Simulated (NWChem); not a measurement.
System: AlH$_{3}$OF$_{2}$; SMILES of its parts O.[F][AlH][F]

NWChem input:

```
start job
memory heap 200 mb stack 900 mb global 1100 mb
geometry units angstroms noautoz
  Al    -0.242658    -0.503040     0.000000
  H     -0.488271    -2.064700     0.000000
  F     -0.473584     0.382840    -1.428837
  F     -0.473584     0.382840     1.428837
  O      1.720492    -0.072455     0.000000
  H      1.794736     0.518767    -0.781543
  H      1.794736     0.518767     0.781543
end
basis spherical
  Al library def2-svp
  H library def2-svp
  F library def2-svp
  O library def2-svp
end
dft
  xc xwpbe 1.00 cpbe96 1.0 hfexch 1.00
  cam 0.2 cam_alpha 0.0 cam_beta 1.0
  iterations 150
  vectors input atomic output neutral.movecs
end
task dft energy
charge 1
dft
  odft
  mult 2
  vectors input atomic output cation.movecs
end
task dft energy
```

The geometry was optimised at PBE-D3(BJ)/def2-SVP.

Ions are spin-unrestricted doublets at the neutral geometry; other ion states weren't tried. Functional: LC-ωPBE (HJS hole) with def2-SVP; the question gives the range parameter ω in 1/bohr.

Q: Give the results of this calculation. (LC-wPBE (HJS exchange hole, range parameter 0.2 per bohr)/def2-SVP, vertical spin-unrestricted ions.) Quantities: vertical ionisation energy, ΔSCF (eV); −ε(HOMO) (eV).

A: The vertical ionisation energy, ΔSCF (eV) is 11.50 and the −ε(HOMO) (eV) comes out as 10.17.
